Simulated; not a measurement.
Reactions of `C[SiH2]C=C[SiH3]`.

Program: an electronic-structure code. Geometries: PBE0-D4/def2-TZVP. ΔE: electronic, gas phase. CCSD(T)/CBS is the MP2 limit (def2-TZVPP, def2-QZVPP) plus CCSD(T) − MP2 in def2-TZVPP, frozen cores. This one scheme is used for every species. Double bonds are as drawn, so ΔE can hold a change between cis and trans. DFT in def2-TZVPP. For Ga outer-core shells are correlated without core-valence functions, which leaves a few kJ/mol of doubt a bond. Scalar relativity is left out up to krypton. Each species was taken in one conformer, which may not be the lowest.

```csv
reaction,MP2/CBS(def2) (kJ/mol),ωB97M-V (kJ/mol),PBE0-D4 (kJ/mol),PBE-D4 (kJ/mol)
`C[SiH2]/C=C/[SiH3]` + `S[SiH2][GaH2]` → `C[SiH2]S[SiH2][GaH2]` + `C=C[SiH3]`,-79,-71,-74,-71
`C[SiH2]/C=C/[SiH3]` + H–F → `F/C=C/[SiH3]` + `C[SiH3]`,80,54,57,52
`C[SiH2]/C=C/[SiH3]` + `C1[SiH2]S1` → `C[SiH]1CS1` + `[SiH3]/C=C/[SiH3]`,-7,-7,-7,-7
`C[SiH2]/C=C/[SiH3]` + `O[SiH3]` → `C[SiH2]O[SiH3]` + `C=C[SiH3]`,-111,-112,-103,-97
`C[SiH2]/C=C/[SiH3]` + `NB(O)F` → `C[SiH2]OB(N)F` + `C=C[SiH3]`,-104,-106,-96,-91
`C[SiH2]/C=C/[SiH3]` + `BO` → `BO[SiH2]C` + `C=C[SiH3]`,-89,-89,-80,-74
`C[SiH2]/C=C/[SiH3]` + `S[SiH2]Cl` → `C[SiH2]S[SiH2]Cl` + `C=C[SiH3]`,-71,-65,-67,-64
`C[SiH2]/C=C/[SiH3]` + `OC1=CC1` → `COC1=CC1` + `[SiH3]/C=C/[SiH3]`,88,82,83,81
```

Task: Give the CCSD(T)/CBS values in the same order. (Best estimate.)

Result: The calculation gave: -74, 70, -7, -112, -105, -89, -66, 82 kJ/mol.

Largest T1 diagnostic: 0.014, for `BO`.

Wall-clock times of runs on species here (2 to 15 atoms): PBE-D4/def2-TZVPP single point (20 runs), 0.2 to 7.5 s each on 2 to 4 threads, plus one NVIDIA H100 GPU for 2 of the runs; PBE0-D4/def2-TZVP vibrational analysis (17 runs), 1.2 s to 6.1 min each on 2 to 4 threads, plus one NVIDIA H100 GPU for 2 of the runs. They ran on various AMD EPYC, Arm Neoverse and Intel Xeon processors (where recorded). Some hosts and some GPUs were shared, so the times are rough. The program was a development build.
